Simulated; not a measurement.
The aim was a calculation of Br3In (SMILES [Br][In]([Br])[Br]), singlet, geometry from GFN2-xTB (such geometries of metal compounds can be far from the true shape) (all electrons, no relativity) with PBE0/STO-3G.

Here is a job for the program.
Input:
```yaml
crystal:
  atoms:
    - {symbol: In, position_ang: [-0.00000000, -0.00000000, -0.00000000]}
    - {symbol: Br, position_ang: [-1.98881671, -1.48844692, -0.19430253]}
    - {symbol: Br, position_ang: [0.00646487, 2.22371074, -1.12413895]}
    - {symbol: Br, position_ang: [1.98235183, -0.73526381, 1.31844148]}
basis:
  gaussian:
    orbitals: STO-3G
hamiltonian:
  xc: pbe0
```

It wrote (shortened):

```
Error: YAML parse error: error: line 2 column 3: crystal: missing field `lattice` (a structure is typed as `lattice` and `atoms`, a molecule's as `atoms` in Å alone, or read from a run's directory, `checkpoint`)
 --> <input>:2:3
  |
1 | crystal:
2 |   atoms:
  |   ^ crystal: missing field `lattice` (a structure is typed as `lattice` and `atoms`, a molecule's as `atoms` in Å alone, or read from a run's directory, `checkpoint`)
3 |     - {symbol: In, position_ang: [-0.00000000, -0.00000000, -0.0000…
4 |     - {symbol: Br, position_ang: [-1.98881671, -1.48844692, -0.1943…
  |
```

Q: Why isn't this the intended calculation, and what should change?

A: periodic was left out. The program stops before any SCF cycle: `Error: YAML parse error: error: line 2 column 3: crystal: missing field 'lattice' (a structure is typed as 'lattice' and 'atoms', a molecule's as 'atoms' in Å alone, or read from a run's directory, 'checkpoint')`. Mend: periodic: [false, false, false].
```diff
 crystal:
+  periodic: [false, false, false]
   atoms:
```
The mended run converges to -13322.15886 Eh.
